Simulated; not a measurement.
Molecule: B₂H₃ (charge -1, singlet). SMILES: [BH-]B
Geometry: optimised at B3LYP-D3(BJ)/def2-TZVP.

Parts of the frozen-core correlation energy in STO-3G (hartree). Frozen orbitals: 2; correlated occupied orbitals by spin: 5 and 5; virtual: 6 and 6.

```csv
term,value
reference (HF),-50.18944
MP2 opposite-spin,-0.08059
MP2 same-spin,-0.01065
CCSD correlation,-0.12539
(T),?
FCI minus CCSD(T),?
T1 diagnostic,0.019
largest doubles amplitude,?
```

Question: What belongs in the gaps?

Answer: 
- (T), value: -0.00156
- FCI minus CCSD(T), value: -0.00060
- largest doubles amplitude, value: 0.212
